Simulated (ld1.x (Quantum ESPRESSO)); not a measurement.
## PBEsol RRKJ dataset for Ne, non-relativistic all-electron reference.

The input file (ld1.x (Quantum ESPRESSO) 7.5):

```
&input
   title='Ne', zed=10., rel=0, dft='PBESOL', iswitch=3,
   config='[Ne] 3d-2',
   nld=3, rlderiv=1.25, eminld=-5.0, emaxld=5.0, deld=0.02
 /
 &inputp
   pseudotype=2, tm=.false., rho0=0.001, lloc=-1, rcloc=0.35,
   nlcc=.true., rcore=0.35,
   file_pseudopw='Ne.UPF', file_wfcaegen='ae.wfc', file_wfcncgen='nc.wfc', file_beta='beta', file_chi='chi'
 /
3
2S  1  0   2.00   0.00  0.45  0.45  0.0
2P  2  1   6.00   0.00  1.15  1.15  0.0
3D  3  2  -2.00   0.05  1.00  1.00  0.0
 &test
   configts(1)='2s2 2p6'
 /
```

Command:

```bash
ld1.x < Ne.in > Ne.out
```

Output (shortened: banner, matrices, multipoles, cross overlaps and the repeated all-electron block are left out):

```
[... start of the log left out ...]
     Eh   =     131.553451 Ry,      65.776725 Ha,    1789.875881 eV
     Exc  =     -24.037786 Ry,     -12.018893 Ha,    -327.050739 eV

     normalization and overlap integrals

     s(1S/1S) =  1.000000  <r> =   0.1585  <r2> =    0.0339  r(max) =   0.1025
     s(2S/2S) =  1.000000  <r> =   0.9008  <r2> =    0.9912  r(max) =   0.6855
     s(2P/2P) =  1.000000  <r> =   0.9814  <r2> =    1.2965  r(max) =   0.6203

     ------------------------ End of All-electron run ------------------------

     --------------------- Generating NC pseudopotential ---------------------

      Generating local potential from pseudized AE potential:
      Matching radius rcloc =   0.3500

      Local pseudo, rcloc= 0.349 Estimated cut-off energy=   191.83 Ry

      Computing core charge for nlcc:

       r > 0.35 : true rho core
       r < 0.35 : rho core = a sin(br)/r    a=   6.73  b=   7.56

      Integrated core pseudo-charge :   0.41
     Message from routine compute phi:
     negative determinant

      ld=   2.577864 f2ae 13.191879 faenor  0.093471
           0        1114        1113   99.227471560502622

 %%%%%%%%%%%%%%%%%%%%%%%%%%%%%%%%%%%%%%%%%%%%%%%%%%%%%%%%%%%%%%%%%%%%%%%%%%%%%%
     Error in routine compute_chi (1):
     n is too large
 %%%%%%%%%%%%%%%%%%%%%%%%%%%%%%%%%%%%%%%%%%%%%%%%%%%%%%%%%%%%%%%%%%%%%%%%%%%%%%

     stopping ...
```

The run stopped because the Bessel-function wave could not be built (negative determinant in compute_phi), and the routine for χ then failed on it.

The run took about 0.04 s on one core of a shared server CPU.
